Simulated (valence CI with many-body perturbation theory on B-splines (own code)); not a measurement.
Level structure of Fl L

Level of theory: valence CI with perturbative core correlation (CI+MBPT): five valence electrons over a frozen Dirac-Fock core [Kr] 4d10 4f14, a basis of 9 s, 9 p, 8 d, 6 f, 3 g, 1 h functions for each j, with the one-electron correlation potential Σ1, the two-electron term Σ2, the three-electron term Σ3, Breit, model QED; selected CI, second order for the rest, scaled by the run's own slope (own B-spline code, finite nucleus).

The last digits are not significant, and no measured levels were compared; by estimate large intervals hold to a few tenths of a per cent, small ones and those within an open d or f shell to about a per cent. The list stops below the first excitations out of the core. The start configuration was taken from a lighter ion of the sequence.

Levels 1 to 6 of 6, with energies above the lowest level, (5s^2 5p1/2^2 5p3/2) J=3/2. "Leading %" is the weight of the configuration and term that name the level; weights of strongly mixed levels are sums over their largest components and can fall short, so below about 35 % the name and the second component can differ from the true leading terms, or belong to a minority configuration. In the jj column 3d3/2^4 stands for four electrons in 3d with j = 3/2. Lifetimes count E1, E2, E3, M1 and M2 decay at the calculated energies, and are blank where another channel may lead or the interval is too uncertain; long ones can be off by a factor of two.

| No. | Configuration | Term | J | E (cm⁻¹) | Leading % | Second component | Lifetime | Leading jj |
| --- | --- | --- | --- | --- | --- | --- | --- | --- |
| 1 | 5s2.5p3 | 2P° | 3/2 | 0 | 49 | 27 % 5s2.5p3 2D° |  | 5s^2 5p1/2^2 5p3/2 (100 %) |
| 2 | 5s2.5p2.5d | 2D | 3/2 | 1424600 | 43 | 32 % 5s2.5p2.5d 4F | 15.7 ps | 5s^2 5p1/2^2 5d3/2 (100 %) |
| 3 | 5s2.5p2.5d | 2D | 5/2 | 1878700 | 36 | 19 % 5s2.5p2.5d 4D | 1.06 ps | 5s^2 5p1/2^2 5d5/2 (100 %) |
| 4 | 5s2.5p3 | 4S° | 3/2 | 2405400 | 55 | 44 % 5s2.5p3 2D° | 4.16 ns | 5s^2 5p1/2 5p3/2^2 (100 %) |
| 5 | 5s2.5p3 | 2D° | 5/2 | 2440700 | 100 |  | 6.85 ns | 5s^2 5p1/2 5p3/2^2 (100 %) |
| 6 | 5s2.5p3 | 2P° | 1/2 | 2492200 | 100 |  | 4.85 ns | 5s^2 5p1/2 5p3/2^2 (100 %) |

The ionisation energy to 5s2.5p2 3P_0 of the next ion comes out as 2125.3 eV. All 6 levels together are meant to be complete up to 3163300 cm⁻¹.

The run behind this took 2.4 min (wall time) on one thread of Arm Neoverse N1. The host was shared with other jobs.
